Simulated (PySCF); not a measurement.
A series of related molecules.

All values: PBE0/pcSseg-1 (PySCF) at GFN2-xTB geometries, gas phase, one conformer each.

(1) Rank by the lowest Hirshfeld charge on any atom, highest value first.
A. `FC(F)(F)SCC([SiH3])[SiH3]`
B. `[SiH3]C(CN[SiH3])[SiH3]`
C. `COCCC([SiH3])[SiH3]`

(2) Rank by LUMO energy, highest first.
A. `[SiH3]NCC([SiH3])[SiH3]`
B. `FC(F)(F)SCC([SiH3])[SiH3]`
C. `CC(=O)CC([SiH3])[SiH3]`
D. `O=C(CC([SiH3])[SiH3])C(F)(F)F`
E. `O(CCC([SiH3])[SiH3])C`

(3) Rank by HOMO energy, lowest first.
A. `O=C(CC([SiH3])[SiH3])C(F)(F)F`
B. `COC(=O)CC([SiH3])[SiH3]`
C. `FC(F)(F)SCC([SiH3])[SiH3]`
D. `[SiH3]C([SiH3])CN[SiH3]`

Results:

(1) C (-0.191 e), A (-0.201 e), B (-0.230 e).

(2) E (0.72 eV), A (0.36 eV), B (-0.15 eV), C (-0.82 eV), D (-1.95 eV).

(3) A (-8.41 eV), B (-8.01 eV), C (-7.63 eV), D (-6.95 eV).

All values together:

```json
{"SMILES": "O=C(CC([SiH3])[SiH3])C(F)(F)F", "formula": "C4H9F3OSi2", "μ (D)": "2.38", "HOMO (eV)": "-8.41", "LUMO (eV)": "-1.95", "lowest IAO charge (e)": "-0.642 (C)", "highest IAO charge (e)": "+0.766 (C)", "lowest Hirshfeld charge (e)": "-0.191 (C)", "highest Hirshfeld charge (e)": "+0.305 (Si)"}
{"SMILES": "COCCC([SiH3])[SiH3]", "formula": "C4H14OSi2", "μ (D)": "2.81", "HOMO (eV)": "-7.66", "LUMO (eV)": "0.72", "lowest IAO charge (e)": "-0.641 (C)", "highest IAO charge (e)": "+0.598 (Si)", "lowest Hirshfeld charge (e)": "-0.191 (C)", "highest Hirshfeld charge (e)": "+0.305 (Si)"}
{"SMILES": "FC(F)(F)SCC([SiH3])[SiH3]", "formula": "C3H9F3SSi2", "μ (D)": "1.84", "HOMO (eV)": "-7.63", "LUMO (eV)": "-0.15", "lowest IAO charge (e)": "-0.646 (C)", "highest IAO charge (e)": "+0.698 (C)", "lowest Hirshfeld charge (e)": "-0.201 (C)", "highest Hirshfeld charge (e)": "+0.315 (Si)"}
{"SMILES": "COC(=O)CC([SiH3])[SiH3]", "formula": "C4H12O2Si2", "μ (D)": "3.06", "HOMO (eV)": "-8.01", "LUMO (eV)": "-0.07", "lowest IAO charge (e)": "-0.643 (C)", "highest IAO charge (e)": "+0.610 (Si)", "lowest Hirshfeld charge (e)": "-0.204 (O)", "highest Hirshfeld charge (e)": "+0.308 (Si)"}
{"SMILES": "CC(=O)CC([SiH3])[SiH3]", "formula": "C4H12OSi2", "μ (D)": "3.65", "HOMO (eV)": "-7.53", "LUMO (eV)": "-0.82", "lowest IAO charge (e)": "-0.645 (C)", "highest IAO charge (e)": "+0.613 (Si)", "lowest Hirshfeld charge (e)": "-0.194 (C)", "highest Hirshfeld charge (e)": "+0.305 (Si)"}
{"SMILES": "[SiH3]NCC([SiH3])[SiH3]", "formula": "C2H13NSi3", "μ (D)": "1.25", "HOMO (eV)": "-6.95", "LUMO (eV)": "0.36", "lowest IAO charge (e)": "-0.674 (N)", "highest IAO charge (e)": "+0.749 (Si)", "lowest Hirshfeld charge (e)": "-0.230 (N)", "highest Hirshfeld charge (e)": "+0.347 (Si)"}
```

Conformers: `[O:1]=[C:2]([CH2:3][CH:4]([SiH3:5])[SiH3:6])[C:7]([F:8])([F:9])[F:10]` with O1–C2–C3–C4 20°, C2–C3–C4–Si5 -51°; `[CH3:1][O:2][CH2:3][CH2:4][CH:5]([SiH3:6])[SiH3:7]` with C1–O2–C3–C4 172°, O2–C3–C4–C5 -67°, C3–C4–C5–Si6 178°; `[F:1][C:2]([F:3])([F:4])[S:5][CH2:6][CH:7]([SiH3:8])[SiH3:9]` with C2–S5–C6–C7 -69°, S5–C6–C7–Si8 -177°; `[CH3:1][O:2][C:3](=[O:4])[CH2:5][CH:6]([SiH3:7])[SiH3:8]` with C1–O2–C3–O4 1°, O2–C3–C5–C6 -145°, C3–C5–C6–Si7 -176°; `[CH3:1][C:2](=[O:3])[CH2:4][CH:5]([SiH3:6])[SiH3:7]` with C1–C2–C4–C5 156°, C2–C4–C5–Si6 45°; `[SiH3:1][NH:2][CH2:3][CH:4]([SiH3:5])[SiH3:6]` with Si1–N2–C3–C4 151°, N2–C3–C4–Si5 -177°.

Run times: 6 timed runs behind this (PBE0/pcSseg-1 NMR shielding; inputs of 18 to 21 atoms) needed 50 s to 1.7 min of wall time each (median 84 s), on one thread of Intel Xeon at 2.7 GHz. The hosts were shared with other jobs.
